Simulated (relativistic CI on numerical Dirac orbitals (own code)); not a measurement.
Cm44+: sensitivity of the levels to the model

Base calculation: Dirac-Coulomb-Breit CI, orbitals from a KLI potential per configuration, model QED (radiative potential, 1s self-energy scaled to tabulated hydrogen-like ionisation energies), unscaled Slater integrals.

CI space (outside the closed core [Ar] 3d10 4p6 4d10): 4s²4f⁶, 4s²4f⁵5s, 4s²4f⁵5p, 4s4f⁷, 4s²4f⁵6s. Levels of other configurations are missing.

Variants: (1) P86 correlation estimate; (2) configuration mixing switched off. Shifts of the energy above 4s²4f⁶ ³P0, in cm⁻¹, for the lowest level and the first level of each name with at least 55 % of one term (blank where a level changes its place among those of its configuration and J or its character, or is not in the variant):

```tsv
Level	Base	Δ(1)	Δ(2)
4s²4f⁶ ³P0	0	0	0
4s²4f⁶ ⁷F0	232476	0	-49
4s²4f⁶ ⁵D0	376592	0	+16
4s²4f⁶ ³O11	447679	0	-84
```

At this charge energies of transitions that change n are usually good to better than 1 %, and those within a shell (Δn = 0) to a few per cent.

Ionisation energy from the two ground configurations alone: base 2190.07 eV; P86 correlation estimate 2192.33 eV. The NIST ASD value (theoretical) is 2160 eV.

LS names give the leading component of a level, which can be under half, so a name can repeat, a term be missing and a line seem to break the LS rules.

Timing: 3 timed runs behind this took 1.5 s of wall time each, on one thread (processor not recorded).
